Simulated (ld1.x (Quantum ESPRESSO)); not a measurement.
Pseudopotential generation for erbium (Er): TM semilocal, LDA (PZ), scalar-relativistic.

* Element: Er (Z = 68)
* Generator: ld1.x (Quantum ESPRESSO) 7.5
* Type: norm-conserving Troullier–Martins (semilocal form)
* Functional: LDA (PZ)
* Relativity: scalar-relativistic
* Frozen core: [Kr] 4d10
* Valence charge: 22
* Reference configuration: 4f12 5s2 5p6 5d0 6s1 6p1
* Partial waves: 5p (bound): rc 1.75 bohr; 5d (bound, empty): rc 2.60 bohr; 4f (bound): rc 1.05 bohr; 5s (bound): rc 1.40 bohr
* Local potential: the s channel
* Core correction: none

Occupied shells without a wave of their own: 6p, 6s. They enter only through the test configuration that unscreens the potential.

Calculated quality:

* Ghost test: no extra level below or beside the all-electron valence levels (p, d, f, s tested); the semilocal form is local in each channel, so this says nothing of the separable form that plane-wave codes build from it (spherical-Bessel basis up to 400 Ry, 20 bohr box)
* Configuration tests: no test is counted, since the test run did not reproduce the reference configuration

Generation and tests took about 3.5 s on one core of a shared server CPU.
